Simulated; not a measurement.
Isomers of CH3BO2. All species are isolated molecules in the gas phase. One relaxed conformer stands for each flexible species; it need not be the lowest. Strings in code marks are SMILES.

Quantity: electronic energy of isomers of CH3BO2 relative to `COB=O`, in kJ/mol.

A: `BC(=O)O`
B: `B=C(O)O`
C: `BOC=O` (B–O–C–O torsion 29°)

Q: Order them by electronic energy of isomers of CH3BO2 relative to `COB=O` (lowest first) at the level frozen-core CCSD(T)/cc-pVTZ // B3LYP-D3(BJ)/def2-TZVP.

A: C (137.7 kJ/mol), A (246.4 kJ/mol), B (467.3 kJ/mol)
